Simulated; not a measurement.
All-electron atom: Zn3+ in [Ne] 3s1 3p6 3d9 4s1 (not the ground configuration). Method: Dirac Kohn-Sham, LDA (Slater exchange, Perdew-Wang correlation), spin-unpolarised, spherical densities, finite nucleus; open shells are shared between the two j in proportion to 2j + 1; Fermi nuclear charge, rms radius 3.9283 fm; computed with a radial shooting solver on a logarithmic mesh with Libxc functionals.

Radial electron density D(r) = 4 pi r^2 rho(r):

```
   r/bohr * D(r) (the largest magnitude, 41.6, reaches the edge; | marks zero)
 0.002481 | *
  0.00282 | *
  0.00323 |  *
 0.003672 |   *
 0.004173 |    *
 0.004743 |     *
 0.005434 |      *
 0.006176 |        *
 0.007019 |          *
 0.008042 |            *
  0.00914 |               *
  0.01039 |                  *
   0.0119 |                     *
  0.01353 |                         *
  0.01537 |                             *
  0.01747 |                                 *
  0.02002 |                                     *
  0.02275 |                                         *
  0.02586 |                                            *
  0.02963 |                                              *
  0.03367 |                                               *
  0.03827 |                                               *
  0.04384 |                                              *
  0.04983 |                                            *
  0.05664 |                                         *
  0.06437 |                                       *
  0.07375 |                                      *
  0.08382 |                                      *
  0.09526 |                                         *
   0.1091 |                                             *
    0.124 |                                                 *
    0.141 |                                                     *
   0.1615 |                                                      *
   0.1836 |                                                    *
   0.2086 |                                               *
   0.2371 |                                        *
   0.2717 |                                 *
   0.3088 |                           *
   0.3509 |                         *
   0.4021 |                          *
    0.457 |                            *
   0.5194 |                              *
    0.595 |                              *
   0.6763 |                           *
   0.7686 |                       *
   0.8736 |                  *
    1.001 |            *
    1.138 |        *
    1.293 |     *
    1.481 |   *
    1.684 | *
    1.913 | *
    2.192 |*
    2.491 |*
    2.832 *
    3.218 *
    3.687 *
    4.191 *
    4.763 *
    5.457 *
```

D(r) has 3 maxima, at r = 0.0353, 0.159, 0.558 bohr, and minima at 0.0755, 0.362 bohr, inside which lie 2.11, 10.99 electrons.

Timing: the run behind this needed 0.12 s of wall time on one thread (processor not recorded).
